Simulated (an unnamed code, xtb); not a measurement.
One start, two levels: H3O2Si2 (charge -1), drawn as O[Si-]1O[SiH2]1.

```xyz
7

O     -0.2990     1.6276    -1.2548
O      0.2181     0.5883     1.2972
Si     0.0185    -0.9801     0.6196
Si     0.8782     0.8634    -0.2675
H     -0.3404     1.0680    -2.0706
H     -1.4106    -1.2452     0.3971
H      0.9352    -1.9219     1.2791
```
Charge -1, spin multiplicity 1.

With GFN2-xTB in xtb the first stationary point (minimum) lies 16.1 kcal/mol below the start; the intended bonds are there; point group C1.

### Question
What does PBE0-D3(BJ)/def2-TZVPD, restricted (unnamed code) give from the same start?

### Answer
The same connectivity: the first stationary point (minimum) lies 15.2 kcal/mol below the start; the intended bonds are there; point group C1.
Distances (Å): O1–Si4 1.706, O1–H5 0.963, O2–Si3 1.722, O2–Si4 1.712, Si3–Si4 2.397, Si3–H6 1.521, Si3–H7 1.519; angles (°): Si4–O1–H5 111.4, Si3–O2–Si4 88.6, O2–Si3–Si4 45.5, O2–Si3–H6 105.0, O2–Si3–H7 106.2, Si4–Si3–H6 123.7, Si4–Si3–H7 130.0, H6–Si3–H7 101.0, O1–Si4–O2 102.1, O1–Si4–Si3 105.2, O2–Si4–Si3 45.9. PBE0-D3(BJ): Another start of this set ends 27.5 kcal/mol lower at this level (O1[SiH-]O[SiH2]1; Cs). Bonds are judged by distance (1.2 times the sum of covalent radii, 1.32 for bridging hydrogen, 1.5 where pieces are held stiffly; atoms across a flat four-ring of two O, N, S or halogen bridges, and doubly bridged s-block atoms, are not joined).
